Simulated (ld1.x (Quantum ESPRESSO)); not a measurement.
# PBE ultrasoft dataset for dysprosium (Dy), scalar-relativistic all-electron reference.

```json
{
 "Element": "Dy (Z = 66)",
 "Generator": "ld1.x (Quantum ESPRESSO) 7.5",
 "Type": "ultrasoft",
 "Functional": "PBE",
 "Relativity": "scalar-relativistic",
 "Frozen core": "[Kr] 4d10",
 "Valence charge": "20",
 "Reference configuration": "4f10 5s2 5p6 5d0 6s2 6p0",
 "Partial waves": "5s (bound): rcut 2.15, rcutus 2.30 bohr; 6s (bound): rcut 2.15, rcutus 2.30 bohr; 5p (bound): rcut 2.05, rcutus 2.25 bohr; 6p (bound, empty): rcut 2.05, rcutus 2.25 bohr; 5d (bound, empty): rcut 1.85, rcutus 2.35 bohr; 5d channel at 1.8 Ry: rcut 1.85, rcutus 2.35 bohr; 4f (bound): rcut 0.80, rcutus 0.90 bohr; 4f channel at 0.75 Ry: rcut 0.80, rcutus 0.90 bohr",
 "Local potential": "all-electron potential smoothed inside 0.70 bohr (lloc = -1)",
 "Core correction": "Bessel-smoothed model core inside 0.75 bohr",
 "Augmentation charge": "PSQ, radius 0.90 bohr"
}
```

Problem. Is a potential produced?

Solution. No. ld1.x (Quantum ESPRESSO) 7.5 stopped with "find_q: problem finding q": no Bessel wave vectors were found that match the logarithmic derivative at the chosen radius.

Cost: the run behind this lasted 0.24 s of wall time on one thread (processor not recorded).
